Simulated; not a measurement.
`N=CBO` + `C=C[SiH](N)Cl` → `N[SiH](Cl)BO` + `C=CC=N`  (formal exchange of groups at a B–C bond)

Program: an electronic-structure code. Geometries: PBE0-D4/def2-TZVP. ΔE: electronic, gas phase. CCSD(T)/CBS is the MP2 limit (def2-TZVPP, def2-QZVPP) plus CCSD(T) − MP2 in def2-TZVPP, frozen cores. DFT in def2-TZVPP. One conformer a species, not always the lowest.

| level | ΔE (eV) |
| --- | --- |
| PBE-D4 | 0.52 |
| PBE | 0.50 |
| SCS-MP2/def2-TZVPP | 0.67 |
| CCSD(T)/def2-TZVPP | 0.65 |

**Question.** What does CCSD(T)/CBS give? (Estimate.)

**Answer.** The calculation gave: +0.66 eV. The listed levels differ from it by -0.14, -0.16, 0.01, -0.01 eV.

Largest T1 diagnostic among the species: 0.014.

From PBE to PBE0 (25 % exact exchange), in def2-TZVPP and without D4, ΔE moves by +0.05 eV.

CCSD(T)/CBS has its own doubt, a few kJ/mol and more with outer-core shells, so smaller differences from it don't rank the levels.

Wall-clock times of runs on species here: PBE0-D4/def2-TZVP vibrational analysis (3 runs), 78 s to 2.9 min each. They ran on 2 to 4 threads of Arm Neoverse V1 (where recorded). Some shared hosts; development build.
